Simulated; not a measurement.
Reaction (formal exchange of groups at a B–C bond): `BC/C=C(/C)F` + `NC[SiH3]` → `B[SiH2]CN` + `C/C=C(/C)F`

Calculated with an electronic-structure code (gas phase, PBE0-D4/def2-TZVP geometries, no zero-point term in ΔE). CBS: MP2 limit from def2 TZ/QZ plus the TZ coupled-cluster correction, frozen cores. Double bonds are as drawn, so ΔE can hold a change between cis and trans. Functionals use def2-TZVPP. B3LYP here is the variant with VWN-RPA as its local correlation; programs differ in this. Each species was taken in one conformer, which may not be the lowest.

```tsv
level	ΔE (kcal/mol)	difference from CCSD(T)/CBS
PBE-D4	9.3	1.8
r2SCAN-D4	9.8	2.3
PBE0-D4	8.7	1.2
B3LYP-D4	7.0	-0.5
ωB97X-V	7.3	-0.2
ωB97M-V	9.2	1.7
B2PLYP	7.7	0.2
PBE	8.8	1.3
r2SCAN	9.7	2.2
PBE0	8.3	0.8
B3LYP	6.1	-1.4
HF/def2-TZVPP	1.6	-5.9
MP2/def2-TZVPP	11.2	3.7
SCS-MP2/def2-TZVPP	8.7	1.2
CCSD/def2-TZVPP	6.3	-1.2
CCSD(T)/def2-TZVPP	7.8	0.3
HF/def2-QZVPP	1.7	-5.8
MP2/def2-QZVPP	11.1	3.6
SCS-MP2/def2-QZVPP	8.5	1.0
HF/CBS(def2)	1.7	-5.8
MP2/CBS(def2)	10.9	3.4
CCSD/CBS(def2)	6.0	-1.5
CCSD(T)/CBS	7.5	0
```

Largest T1 diagnostic among the species: 0.011.

The D4 term adds +0.9 kcal/mol with B3LYP and +0.4 kcal/mol with PBE0; it sums over pairs of atoms, weighted by their polarisabilities, and B3LYP, whose exchange is more repulsive, gets the larger term. In def2-TZVPP, CCSD(T) changes the Hartree–Fock value by +6.2 kcal/mol (the triples alone add +1.5 kcal/mol) and MP2 changes it by +9.6 kcal/mol.

CCSD(T)/CBS has its own doubt, a few kJ/mol and more with outer-core shells, so smaller differences from it don't rank the levels.

Wall-clock times of runs on species here (10 to 14 atoms): PBE-D4/def2-TZVPP single point (4 runs), 1.2 to 4 s each; r2SCAN-D4/def2-TZVPP single point (4 runs), 1.9 to 7.5 s each; MP2/def2-QZVPP single point (4 runs), 12 to 35 s each; CCSD(T)/def2-TZVPP single point (4 runs), 38 s to 15 min each. They ran on 2 to 4 threads of various Arm Neoverse and Intel Xeon processors. The hosts were shared with other jobs. The program was a development build.
